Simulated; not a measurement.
Values are calculated unless marked as measured or tabulated.
The actinium ion Ac3+, configuration [Xe] 4f14 5d10 6s1 6p6 6d1 (not the ground configuration).

Level of theory: scalar-relativistic Kohn-Sham, B86b exchange with PBE correlation, spin-polarised, spherical densities, finite nucleus; open shells are filled with parallel spins first (spin-orbit coupling, left out, can overturn this in heavy ions); Fermi nuclear charge, rms radius 5.6697 fm (a radial shooting solver on a logarithmic mesh with Libxc functionals).

Energy parts (eV):
| part | energy |
|---|---|
| total | -699069.32 |
| kinetic | 810614.35 |
| electron-nucleus | -1757446.26 |
| Hartree | 259884.15 |
| exchange-correlation | -12121.56 |

Orbitals (lengths in bohr, moments of r in powers of bohr; <r^-3> diverges for s and p1/2):
| orbital | occ. | eigenvalue (eV) | <r^2> | <r> | <1/r> | <r^-3> |
|---|---|---|---|---|---|---|
| 1s up | 1 | -107024.6 | 0.0002873 | 0.01433 | 115.7 | - |
| 1s down | 1 | -107024.6 | 0.0002873 | 0.01433 | 115.7 | - |
| 2s up | 1 | -19781.83 | 0.004310 | 0.06021 | 27.25 | - |
| 2s down | 1 | -19781.78 | 0.004310 | 0.06021 | 27.25 | - |
| 2p up | 3 | -16626.34 | 0.003791 | 0.05562 | 23.16 | 41310 |
| 2p down | 3 | -16626.29 | 0.003791 | 0.05562 | 23.16 | 41310 |
| 3s up | 1 | -4953.450 | 0.02761 | 0.1553 | 10.07 | - |
| 3s down | 1 | -4953.404 | 0.02761 | 0.1553 | 10.07 | - |
| 3p up | 3 | -4069.191 | 0.02926 | 0.1588 | 8.909 | 9890 |
| 3p down | 3 | -4069.144 | 0.02926 | 0.1588 | 8.909 | 9890 |
| 3d up | 5 | -3260.115 | 0.02431 | 0.1442 | 8.297 | 1131 |
| 3d down | 5 | -3260.064 | 0.02431 | 0.1442 | 8.297 | 1131 |
| 4s up | 1 | -1250.933 | 0.1287 | 0.3378 | 4.380 | - |
| 4s down | 1 | -1250.856 | 0.1287 | 0.3378 | 4.380 | - |
| 4p up | 3 | -961.5373 | 0.1491 | 0.3625 | 3.884 | 2551 |
| 4p down | 3 | -961.4553 | 0.1491 | 0.3624 | 3.884 | 2551 |
| 4d up | 5 | -656.1218 | 0.1639 | 0.3773 | 3.507 | 263.8 |
| 4d down | 5 | -656.0277 | 0.1638 | 0.3773 | 3.507 | 263.8 |
| 4f up | 7 | -327.5781 | 0.1687 | 0.3787 | 3.154 | 57.69 |
| 4f down | 7 | -327.4788 | 0.1687 | 0.3786 | 3.154 | 57.70 |
| 5s up | 1 | -289.0819 | 0.5697 | 0.7141 | 1.943 | - |
| 5s down | 1 | -288.8804 | 0.5695 | 0.7140 | 1.943 | - |
| 5p up | 3 | -201.7037 | 0.7252 | 0.8040 | 1.680 | 571.6 |
| 5p down | 3 | -201.4754 | 0.7241 | 0.8034 | 1.681 | 572.1 |
| 5d up | 5 | -106.5031 | 1.042 | 0.9577 | 1.375 | 46.79 |
| 5d down | 5 | -106.1223 | 1.036 | 0.9552 | 1.379 | 47.03 |
| 6s up | 1 | -65.7026 | 2.758 | 1.574 | 0.8323 | - |
| 6s down | 0 | -64.5497 | 2.749 | 1.571 | 0.8348 | - |
| 6p up | 3 | -44.2946 | 3.984 | 1.889 | 0.6808 | 98.14 |
| 6p down | 3 | -43.0656 | 3.994 | 1.891 | 0.6806 | 98.16 |
| 6d up | 1 | -22.9484 | 7.750 | 2.623 | 0.4831 | 5.717 |
| 6d down | 0 | -21.8770 | 7.876 | 2.644 | 0.4783 | 5.541 |

The highest occupied level is 6d up at -22.948 eV. The configuration is held as typed, so some empty levels lie below it. Spin moment in Bohr magnetons: 2. Summed over all electrons, <r^2> = 55.98 bohr^2, which gives a Langevin (diamagnetic) susceptibility term of -44.3 x 10^-6 cm^3/mol.

Run time: the run behind this took 0.4 s of wall time on one thread (processor not recorded).
